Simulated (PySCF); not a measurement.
Structure with atom numbers: `[O:1]=[CH:2][SiH2:3][O:4]/[C:5]([SiH3:6])=[CH:7]\[SiH3:8]`; H(Xn) means a hydrogen on atom n.

How the numbers were obtained: geometry: GFN2-xTB, σ from GIAO-PBE0/pcSseg-1, in PySCF 2.14.0 with density-fitted response routines (averaged over atoms made equivalent by symmetry, fast rotation or ring inversion, no relativistic terms, isolated molecule, a single conformation).

Predict the 2D correlation tables (HSQC, COSY, HMBC).

Results:



HSQC (one-bond C–H):
```csv
δH,δC
12.43 (H(C2)),249.0 (C2)
5.95 (H(C7)),127.7 (C7)
```

COSY cross peaks (H two or three bonds apart, from the bond graph; peaks can be absent where the dihedral angle is near 90°):
```csv
δH,δH
12.43 (H(C2)),4.91 (H(Si3))
5.95 (H(C7)),4.32 (H(Si8))
```

HMBC (two and three bonds, from the bond graph):
```csv
δH,δC
5.95 (H(C7)),172.2 (C5)
4.91 (H(Si3)),"249.0 (C2), 172.2 (C5)"
4.35 (H(Si6)),"172.2 (C5), 127.7 (C7)"
4.32 (H(Si8)),"172.2 (C5), 127.7 (C7)"
```

Referencing at the same level of theory: ¹H and ¹³C vs TMS.

Short H···H contacts in this conformer between protons four or more bonds apart (candidates for NOE cross peaks, intensity ∝ r⁻⁶): H(Si6)···H(C7) 2.68 Å.

Shifts are as computed. Against solution values, carbons near 30 ppm lie about +3 ppm off and those near 130 ppm about +5 ppm. Of 1309 compounds with measured shifts, 239 miss one by over three times the rms of a fit or turn the order of signals round; such compounds aren't used in these exercises.

Run time: the PBE0/pcSseg-1 NMR shielding run behind this (18 atoms in its input) took 74 s of wall time on one thread of Arm Neoverse N1, with a peak memory of 0.93 GiB. The host was shared, so the time is rough.
